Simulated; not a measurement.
Frontier orbitals of C3H9ClMoO3S, SMILES `C[O][Mo](=[S])([Cl])([O]C)[O]C`.

```xyz
18

C    -0.4830   -2.0607    0.0258
O     0.2933   -0.9289   -0.2569
Mo   -0.3336    0.8494   -0.3396
S    -1.8334    0.7902   -1.7958
Cl   -0.0486    3.0248    0.4582
O     1.2410    1.1568   -1.2640
C     1.8739    0.4375   -2.2851
O    -1.2412    0.5470    1.2581
C    -0.9383    0.6139    2.6168
H    -1.1263   -1.8877    0.8960
H     0.1850   -2.9014    0.2293
H    -1.1245   -2.3015   -0.8305
H     1.9364   -0.6192   -2.0025
H     2.8790    0.8403   -2.4271
H     1.3042    0.5242   -3.2164
H    -0.6496    1.6413    2.8686
H    -0.1117   -0.0595    2.8706
H    -1.8227    0.3336    3.1944
```

Charge 0, multiplicity 1. Correlated methods include outer-core shells of Mo, which these sets cover unevenly. Mo: def2 effective core potential. The structure was optimised at the PBE0-D4/def2-TZVP level. It is one conformer, not always the lowest. Basis def2-TZVPP.

```csv
functional,HOMO (eV),LUMO (eV),gap (eV)
PBE,-6.52,-3.87,2.65
revPBE,-6.46,-3.80,2.66
r2SCAN,-6.83,-3.91,2.92
PBE0,-7.82,-3.25,4.57
B3LYP,-7.57,-3.41,4.16
ωB97M-V,-9.98,-1.24,8.74
HF,-10.77,-0.04,10.73
```

From PBE to PBE0 the HOMO moves by −1.30 eV and the LUMO by +0.63 eV, and with ωB97M-V by −3.46 and +2.63 eV, so the gap grows from 2.65 to 8.74 eV with exact exchange.

B3LYP here is the variant with VWN-RPA as its local correlation; programs differ in this.

Wall times of runs on this molecule (18 atoms): PBE0-D4/def2-TZVPP single point, 3.5 s; B97M-V/def2-TZVPP single point, 7 s; wB97M-V/def2-TZVPP single point, 7 s; PBE0-D4/def2-TZVP relaxation, 39 s. They ran on one NVIDIA H100 GPU, with 4 threads of AMD EPYC 7R13. The hosts and some GPUs were shared, and the program was a development build.
